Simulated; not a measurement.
Correlation energies from several functionals, in hartree. Species: Cn [Rn] 5f14 6d10 7s2; B2+ [He] 2s1; Am2+ [Rn] 5f7. Method: non-relativistic Kohn-Sham, PBE, spin-polarised, spherical densities, point nucleus; computed with a radial shooting solver on a logarithmic mesh with Libxc functionals. Every spin shell is full or empty, so the densities are truly spherical. Functionals are evaluated on that one density, not self-consistently.

| functional | Cn | B2+ | Am2+ |
|---|---|---|---|
| PW92 | -12.205 | -0.18949 | -9.9571 |
| VWN5 | -12.251 | -0.19042 | -9.9966 |
| PZ | -12.223 | -0.18866 | -9.9609 |
| Wigner | -6.0869 | -0.11104 | -4.9735 |
| PBE | -7.4206 | -0.055411 | -5.9408 |
| P86 | -8.2945 | -0.057615 | -6.6562 |
| PW91 | -7.9250 | -0.065173 | -6.3633 |
| TPSS | -7.4158 | -0.053629 | -5.9378 |
| revTPSS | -7.4677 | -0.056388 | -5.9815 |

Time and hardware: 3 timed runs behind this needed 0.11 to 0.45 s of wall time each, on one thread (processor not recorded).
